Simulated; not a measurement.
Consider the redistribution: `C[O][Ga]([Cl])[Cl]` + `C#CO[SiH3]` → `[Cl][GaH][Cl]` + `COC#CO[SiH3]`.

Gas-phase electronic energies from the program, PBE0-D4/def2-TZVP geometries. CBS: MP2 limit from def2 TZ/QZ plus the TZ coupled-cluster correction, frozen cores. Functionals use def2-TZVPP. For Ga outer-core shells are correlated without core-valence functions, which leaves a few kJ/mol of doubt a bond. Scalar relativity is left out up to krypton. One conformer a species, not always the lowest.

`C[O][Ga]([Cl])[Cl]`:

Cartesian coordinates in Å:
```
C 0.219 0.916 0.917
O 0.771 0.244 -0.196
Ga -0.080 -1.000 -1.100
Cl -2.046 -1.578 -0.543
Cl 0.889 -1.902 -2.742
H 0.865 0.763 1.786
H 0.170 1.987 0.705
H -0.789 0.570 1.173
```

`C#CO[SiH3]`:

Cartesian coordinates in Å:
```
C -0.842 -0.389 2.087
C -0.242 0.164 1.208
O 0.410 0.776 0.277
Si 0.488 0.187 -1.296
H -1.370 -0.872 2.872
H 1.319 1.177 -2.011
H -0.881 0.111 -1.855
H 1.118 -1.154 -1.281
```

`[Cl][GaH][Cl]`:

```xyz
4

Cl   -0.719    0.726    1.760
Ga   -0.122   -0.056   -0.127
Cl    1.981   -0.148   -0.443
H    -1.140   -0.523   -1.190
```

`COC#CO[SiH3]`:

```xyz
12

C     0.884    2.392   -1.467
O    -0.222    1.865   -0.735
C    -0.036    0.652   -0.290
C     0.113   -0.459    0.128
O     0.288   -1.673    0.578
Si   -0.888   -2.430    1.496
H     1.087    1.774   -2.345
H     1.773    2.433   -0.832
H     0.595    3.395   -1.773
H    -2.138   -2.545    0.708
H    -1.139   -1.646    2.730
H    -0.316   -3.758    1.804
```

```
             species  r2SCAN energy (Eh)
`C[O][Ga]([Cl])[Cl]`         -2960.46571
        `C#CO[SiH3]`          -443.22881
     `[Cl][GaH][Cl]`         -2845.91997
      `COC#CO[SiH3]`          -557.71860
```

Task: Work out ΔE.

Result: ΔE = (-2845.91997) + (-557.71860) − (-2960.46571) − (-443.22881) = 0.05595 Eh = +1.52 eV. CCSD(T)/CBS gives +1.64 eV.

Largest T1 diagnostic among the species: 0.013.

The D4 term adds +0.04 eV with B3LYP and +0.02 eV with PBE0; it sums over pairs of atoms, weighted by their polarisabilities, and B3LYP, whose exchange is more repulsive, gets the larger term. In def2-TZVPP, CCSD(T) changes the Hartree–Fock value by +0.11 eV (the triples alone add +0.01 eV) and MP2 changes it by +0.18 eV.

B3LYP here is the variant with VWN-RPA as its local correlation; programs differ in this.

Wall-clock times of runs on species here (4 to 12 atoms): PBE0-D4/def2-TZVPP single point (4 runs), 2.2 to 3.7 s each; PBE0-D4/def2-TZVP relaxation (4 runs), 16 to 41 s each; CCSD(T)/def2-TZVPP single point (4 runs), 15 s to 4.7 min each; PBE0-D4/def2-TZVP vibrational analysis (3 runs), 53 s to 2.5 min each. They ran on 2 to 4 threads of Arm Neoverse V2 or Intel Xeon Platinum 8259CL (where recorded). Some hosts were shared, so the times are rough. The program was a development build.
